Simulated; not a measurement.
Reactions of Cl3HSSi, SMILES `S[Si](Cl)(Cl)Cl`.

Computed with an electronic-structure code on PBE0-D4/def2-TZVP structures; ΔE is electronic, products minus reactants. CCSD(T)/CBS adds triple-zeta CCSD(T) − MP2 to the extrapolated MP2 energy (def2 sets, frozen cores). This one scheme is used for every species, atoms too. DFT in def2-TZVPP. No spin–orbit coupling; open shells (•) take unrestricted orbitals. Spin–orbit coupling would lower the free atoms: a little for Cl, S, Si. One conformer a species, not always the lowest.

| reaction | CCSD(T)/CBS(def2) (kJ/mol) |
| --- | --- |
| `S[Si](Cl)(Cl)Cl` + `O[Si](F)(F)F` → `F[Si](F)(F)O[Si](Cl)(Cl)Cl` + H₂S | -60 |
| `S[Si](Cl)(Cl)Cl` → Cl• + `S[Si](Cl)Cl`• | 464 |
| `S[Si](Cl)(Cl)Cl` + H–F → `F[Si](S)(Cl)Cl` + HCl | ? |
| `S[Si](Cl)(Cl)Cl` + H₂ → `S[SiH](Cl)Cl` + HCl | 73 |
| `S[Si](Cl)(Cl)Cl` + H₂S → `S[Si](S)(Cl)Cl` + HCl | 32 |
| `S[Si](Cl)(Cl)Cl` → 3 Cl• + H• + S• + Si• | ? |
| `S[Si](Cl)(Cl)Cl` → Cl₂ + `S[Si]Cl` | 494 |
| `S[Si](Cl)(Cl)Cl` + `C=CS` → `C=CS[Si](Cl)(Cl)Cl` + H₂S | 1 |

**Question.** Fill in the missing values. (An estimate is asked.)

**Answer.** The program gave: `S[Si](Cl)(Cl)Cl` + H–F → `F[Si](S)(Cl)Cl` + HCl: -45.8 kJ/mol; `S[Si](Cl)(Cl)Cl` → 3 Cl• + H• + S• + Si•: +1906.8 kJ/mol.

Largest T1 diagnostic: 0.014, for `S[Si]Cl`.

Wall-clock times of runs on species here: PBE0-D4/def2-TZVP relaxation (15 runs), 0.15 s to 1.9 min each. They ran on 2 to 4 threads of various AMD EPYC, Arm Neoverse and Intel Xeon processors (where recorded), plus one NVIDIA H100 GPU for 3 of the runs. Some shared hosts and GPUs; development build.
